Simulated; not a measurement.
The numbers below are computed, except where a source is named.
Ac77+, 12 electrons, occupied as [Ne] 3s2.

Level of theory: non-relativistic Kohn-Sham, LDA (Slater exchange, Perdew-Wang correlation), spin-unpolarised, spherical densities, point nucleus; relativity is left out, which matters for an element this heavy (a radial shooting solver on a logarithmic mesh with Libxc functionals).

Energy parts (eV):
part                      energy
total                 -429740.64
kinetic                429703.89
electron-nucleus      -884144.54
Hartree                 28755.39
exchange-correlation    -4055.37

Orbitals (lengths in bohr, moments of r in powers of bohr; r(max) is where P^2 peaks):
| orbital | occ. | eigenvalue (eV) | r(max) | <r> | <r^2> |
|---|---|---|---|---|---|
| 1s | 2 | -100927.0 | 0.01129 | 0.01699 | 0.0003856 |
| 2s | 2 | -22949.51 | 0.06068 | 0.07022 | 0.005762 |
| 2p | 6 | -22512.41 | 0.04691 | 0.05916 | 0.004218 |
| 3s | 2 | -9748.642 | 0.1563 | 0.1628 | 0.03009 |

The highest occupied level is 3s at -9748.6 eV. The density falls to 0.001 e/bohr^3 at r = 0.46 bohr. Summed over all electrons, <r^2> = 0.09778 bohr^2, which gives a Langevin (diamagnetic) susceptibility term of -0.0774 x 10^-6 cm^3/mol. For comparison, the ionisation energy in NIST's Atomic Spectra Database is 11030 eV (theoretical). In exact Kohn-Sham theory the highest level is minus the ionisation energy, but local and semilocal functionals leave it too shallow, through self-interaction and a potential that decays too fast; potentials with the right tail come closer. The electron density at the nucleus is 5.083e+05 e/bohr^3. Virial ratio -V/T = 2.00009.

Cost: the run behind this took 0.06 s of wall time on one thread (processor not recorded).
